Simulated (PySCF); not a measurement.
Isomers of C6H8N2OSi.

All values: PBE0/pcSseg-1 (PySCF) at GFN2-xTB geometries, gas phase, one conformer each.

Question: Rank by the lowest Hirshfeld charge on any atom, highest value first.
A. `[N:1]#[C:2][CH2:3][CH2:4][c:5]1[cH:6][n:7][o:8][c:9]1[SiH3:10]` with C2–C3–C4–C5 62°, C3–C4–C5–C6 86°
B. `[CH:1]#[C:2][CH2:3][Si@@:4]([CH3:5])([C:6]#[N:7])[NH:8][CH:9]=[O:10]` with C2–C3–Si4–C5 -178°, C3–Si4–N8–C9 64°, Si4–N8–C9–O10 2°
C. `[N:1]#[C:2][C@H:3]([CH2:4][SiH3:5])[c:6]1[n:7][cH:8][cH:9][o:10]1` with C2–C3–C4–Si5 -178°, C2–C3–C6–N7 -113°

Answer: A (-0.208 e), C (-0.222 e), B (-0.257 e).

Question: Rank by HOMO energy, lowest first.
A. `[CH2:1]=[CH:2][Si@H:3]([CH:4]=[O:5])/[N:6]=[C:7](/[CH3:8])[C:9]#[N:10]` with C1–C2–Si3–C4 -98°, C2–Si3–C4–O5 102°, C2–Si3–N6–C7 -127°
B. `[N:1]#[C:2][C@H:3]([CH2:4][SiH3:5])[c:6]1[n:7][cH:8][cH:9][o:10]1` with C2–C3–C4–Si5 -178°, C2–C3–C6–N7 -113°
C. `[CH2:1]=[CH:2][C@@H:3]([CH2:4][C:5]#[N:6])[O:7][SiH2:8][C:9]#[N:10]` with C1–C2–C3–C4 124°, C2–C3–C4–C5 -172°, C2–C3–O7–Si8 102°, C3–O7–Si8–C9 -57°
D. `[CH2:1]=[CH:2][CH2:3]/[C:4]([C:5]#[N:6])=[N:7]/[SiH2:8][CH:9]=[O:10]` with C1–C2–C3–C4 -116°, C2–C3–C4–C5 -59°, C4–N7–Si8–C9 -124°, N7–Si8–C9–O10 154°
E. `[CH:1]#[C:2][CH2:3][Si@@:4]([CH3:5])([C:6]#[N:7])[NH:8][CH:9]=[O:10]` with C2–C3–Si4–C5 -178°, C3–Si4–N8–C9 64°, Si4–N8–C9–O10 2°

Answer: C (-8.47 eV), E (-7.75 eV), B (-7.60 eV), D (-7.09 eV), A (-6.84 eV).

Question: Rank by LUMO energy, lowest first.
A. `[CH2:1]=[CH:2][C@@H:3]([CH2:4][C:5]#[N:6])[O:7][SiH2:8][C:9]#[N:10]` with C1–C2–C3–C4 124°, C2–C3–C4–C5 -172°, C2–C3–O7–Si8 102°, C3–O7–Si8–C9 -57°
B. `[N:1]#[C:2][CH2:3][CH2:4][c:5]1[cH:6][n:7][o:8][c:9]1[SiH3:10]` with C2–C3–C4–C5 62°, C3–C4–C5–C6 86°
C. `[CH2:1]=[CH:2][Si@H:3]([CH:4]=[O:5])/[N:6]=[C:7](/[CH3:8])[C:9]#[N:10]` with C1–C2–Si3–C4 -98°, C2–Si3–C4–O5 102°, C2–Si3–N6–C7 -127°
D. `[CH:1]#[C:2][CH2:3][Si@@:4]([CH3:5])([C:6]#[N:7])[NH:8][CH:9]=[O:10]` with C2–C3–Si4–C5 -178°, C3–Si4–N8–C9 64°, Si4–N8–C9–O10 2°
E. `[N:1]#[C:2][C@H:3]([CH2:4][SiH3:5])[c:6]1[n:7][cH:8][cH:9][o:10]1` with C2–C3–C4–Si5 -178°, C2–C3–C6–N7 -113°

Answer: C (-2.48 eV), A (-1.10 eV), B (-0.88 eV), E (-0.72 eV), D (-0.57 eV).

All values together:

```
                   SMILES  μ (D)  HOMO (eV)  LUMO (eV)  lowest IAO charge (e)  highest IAO charge (e)  lowest Hirshfeld charge (e)  highest Hirshfeld charge (e)
   C#CC[Si@@](C)(C#N)NC=O   1.82      -7.75      -0.57             -0.725 (C)             +1.173 (Si)                   -0.257 (O)                   +0.482 (Si)
C=C[Si@H](C=O)/N=C(/C)C#N   3.99      -6.84      -2.48             -0.519 (N)             +0.972 (Si)                 -0.211 (O/N)                   +0.380 (Si)
  C=CC/C(C#N)=N/[SiH2]C=O   3.89      -7.09      -2.58             -0.520 (N)             +0.841 (Si)                   -0.212 (N)                   +0.370 (Si)
C=C[C@@H](CC#N)O[SiH2]C#N   2.92      -8.47      -1.10             -0.638 (O)             +1.018 (Si)                   -0.227 (N)                   +0.455 (Si)
       N#CCCc1cnoc1[SiH3]   4.81      -7.68      -0.88             -0.294 (C)             +0.615 (Si)                   -0.208 (N)                   +0.316 (Si)
 N#C[C@H](C[SiH3])c1ncco1   3.80      -7.60      -0.72             -0.527 (C)             +0.601 (Si)                   -0.222 (N)                   +0.317 (Si)
```

Conformers: `[CH:1]#[C:2][CH2:3][Si@@:4]([CH3:5])([C:6]#[N:7])[NH:8][CH:9]=[O:10]` with C2–C3–Si4–C5 -178°, C3–Si4–N8–C9 64°, Si4–N8–C9–O10 2°; `[CH2:1]=[CH:2][Si@H:3]([CH:4]=[O:5])/[N:6]=[C:7](/[CH3:8])[C:9]#[N:10]` with C1–C2–Si3–C4 -98°, C2–Si3–C4–O5 102°, C2–Si3–N6–C7 -127°; `[CH2:1]=[CH:2][CH2:3]/[C:4]([C:5]#[N:6])=[N:7]/[SiH2:8][CH:9]=[O:10]` with C1–C2–C3–C4 -116°, C2–C3–C4–C5 -59°, C4–N7–Si8–C9 -124°, N7–Si8–C9–O10 154°; `[CH2:1]=[CH:2][C@@H:3]([CH2:4][C:5]#[N:6])[O:7][SiH2:8][C:9]#[N:10]` with C1–C2–C3–C4 124°, C2–C3–C4–C5 -172°, C2–C3–O7–Si8 102°, C3–O7–Si8–C9 -57°; `[N:1]#[C:2][CH2:3][CH2:4][c:5]1[cH:6][n:7][o:8][c:9]1[SiH3:10]` with C2–C3–C4–C5 62°, C3–C4–C5–C6 86°; `[N:1]#[C:2][C@H:3]([CH2:4][SiH3:5])[c:6]1[n:7][cH:8][cH:9][o:10]1` with C2–C3–C4–Si5 -178°, C2–C3–C6–N7 -113°.

Cost: 6 timed runs behind this (PBE0/pcSseg-1 NMR shielding; inputs of 18 atoms) took 23 s to 1.8 min of wall time each (median 78 s), on one thread of various AMD EPYC, Arm Neoverse and Intel Xeon processors. The hosts were shared, so the times are rough.
